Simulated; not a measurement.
Neutral uranium, 92 electrons, occupied as [Rn] 5f4 6d1 7s1 (not the ground configuration). All-electron calculation, scalar-relativistic Kohn-Sham, r2SCAN, spin-unpolarised, spherical densities, finite nucleus; meta-GGA in the generalised Kohn-Sham scheme; Fermi nuclear charge, rms radius 5.8571 fm. Program: a radial shooting solver on a logarithmic mesh with Libxc functionals.

Normalised radial functions P(r) = r R(r), r in bohr:

r	5f
0.001438	0.0000
0.001997	0.0000
0.00275	0.0000
0.003787	0.0000
0.005257	0.0000
0.007239	0.0000
0.00997	0.0001
0.01384	0.0003
0.01906	0.0011
0.02646	0.0032
0.03644	0.0092
0.05018	0.0244
0.06965	0.0603
0.09592	0.1297
0.1321	0.2382
0.1834	0.3577
0.2525	0.3936
0.3506	0.2359
0.4828	-0.1222
0.6648	-0.5369
0.9229	-0.7938
1.271	-0.7920
1.764	-0.6189
2.43	-0.4099
3.346	-0.2443
4.645	-0.1369
6.397	-0.0746
8.809	-0.0371
12.23	-0.0157

5f: eigenvalue -0.165 eV, 1 radial node at r = 0.439 bohr, <r> = 1.73 bohr, 90 % of the charge inside 2.98 bohr.

Time and hardware: the calculation behind this needed 0.23 s on one thread (processor not recorded).
